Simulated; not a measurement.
Reactions of C$_{2}$H$_{6}$ClNSi, SMILES `NC=C[SiH2]Cl`.

Calculated with an electronic-structure code (gas phase, PBE0-D4/def2-TZVP geometries, no zero-point term in ΔE). CBS: MP2 limit from def2 TZ/QZ plus the TZ coupled-cluster correction, frozen cores. Double bonds are as drawn, so ΔE can hold a change between cis and trans. DFT in def2-TZVPP. def2 core potentials past Kr. For I outer-core shells are correlated without core-valence functions, which leaves a few kJ/mol of doubt a bond. Each species was taken in one conformer, which may not be the lowest.

```tsv
reaction	ωB97X-V (kcal/mol)	CCSD(T)/CBS(def2) (kcal/mol)
`N/C=C/[SiH2]Cl` + `CC1=C(I)C1` → `N/C=C\[SiH2]I` + `CC1=C(Cl)C1`	8.0	8.8
`N/C=C/[SiH2]Cl` + `C=CN([SiH3])[SiH2]Cl` → `C=CN([SiH2]Cl)[SiH2]Cl` + `N/C=C/[SiH3]`	-1.7	-2.0
`N/C=C/[SiH2]Cl` + `CN([SiH3])[SiH3]` → `CN([SiH3])[SiH2]Cl` + `N/C=C/[SiH3]`	-1.8	-2.1
`N/C=C/[SiH2]Cl` + `O[SiH2]OCS` → `O[SiH2]O[SiH2]Cl` + `N/C=C/CS`	-32.0	-34.6
`N/C=C/[SiH2]Cl` + `O[SiH](O)CF` → `O[SiH](O)C[SiH2]Cl` + `N/C=C\F`	-8.3	-8.7
`N/C=C/[SiH2]Cl` + `CCO[SiH3]` → `CCO[SiH2]Cl` + `N/C=C/[SiH3]`	-1.7	-1.8
```

Largest T1 diagnostic: 0.012, for `N/C=C/[SiH3]`.

Wall-clock times of runs on species here: CCSD(T)/def2-TZVPP single point (17 runs), 6 s to 7.1 min each. They ran on 2 to 4 threads of various AMD EPYC, Arm Neoverse and Intel Xeon processors (where recorded), plus one NVIDIA H100 GPU for 3 of the runs. Some shared hosts and GPUs; development build.
